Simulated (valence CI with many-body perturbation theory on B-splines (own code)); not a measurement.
# Sg35+: what the settings do

Computed by valence CI with perturbative core correlation (CI+MBPT): three valence electrons over a frozen Dirac-Fock core [Xe] 4f14, a basis of 6 s, 6 p, 5 d, 5 f, 1 g functions for each j, with the one-electron correlation potential Σ1 (screened to all orders), the two-electron term Σ2, the three-electron term Σ3, Breit, model QED; selected single and double excitations, second order for the rest, scaled by the run's own slope (own B-spline code, finite nucleus).

The last digits are not significant, and no measured levels were compared; by estimate large intervals hold to a few tenths of a per cent, small ones and those within an open d or f shell to about a per cent. Only levels of the ground parity were solved; by the run's estimate the other parity begins above the list, which can be wrong where configurations are misplaced.

The reference run has the lowest level (5d3/2^3) J=3/2 and an ionisation energy of 1182.86 eV. Its largest variational space holds 2257 state functions.

Levels are named by their leading jj configuration (3d3/2^4 stands for four electrons in 3d with j = 3/2), which in mixed levels can hold well under half, so a name can repeat and another be missing. Letters in brackets count levels of one name in rising energy.

| Level | Reference (cm⁻¹) | Shift (cm⁻¹) |
| --- | --- | --- |
| (5d3/2^2 5d5/2) J=5/2 [a] | 209575 | -1196 |
| (5d3/2^2 5d5/2) J=3/2 | 222162 | -585 |
| (5d3/2^2 5d5/2) J=1/2 | 235338 | +3.0 |
| (5d3/2^2 5d5/2) J=7/2 | 235370 | -1177 |
| (5d3/2^2 5d5/2) J=9/2 | 235411 | -1813 |
| (5d3/2^2 5d5/2) J=5/2 [b] | 290442 | +1097 |
| (5d3/2 5d5/2^2) J=7/2 [a] | 440605 | -1475 |
| (5d3/2 5d5/2^2) J=9/2 | 453449 | -1853 |
| (5d3/2 5d5/2^2) J=3/2 [a] | 462383 | +280 |
| (5d3/2 5d5/2^2) J=1/2 | 469416 | +433 |
| (5d3/2 5d5/2^2) J=5/2 [a] | 470599 | -384 |
| (5d3/2 5d5/2^2) J=11/2 | 476162 | -2281 |

The ionisation energy moves by -0.25 eV.

Problem. Which of these changes was made?
A. hole-hole ladder in Σ2 on → off
B. logarithmic knot step 0.27 → 0.2
C. QED terms on → off; natural orbitals for correlation on → off

Solution. A. hole-hole ladder in Σ2 on → off.

Timing: 4 timed runs behind this took 45 to 62 s of wall time each, on one thread of Arm Neoverse V2. The hosts were shared with other jobs.
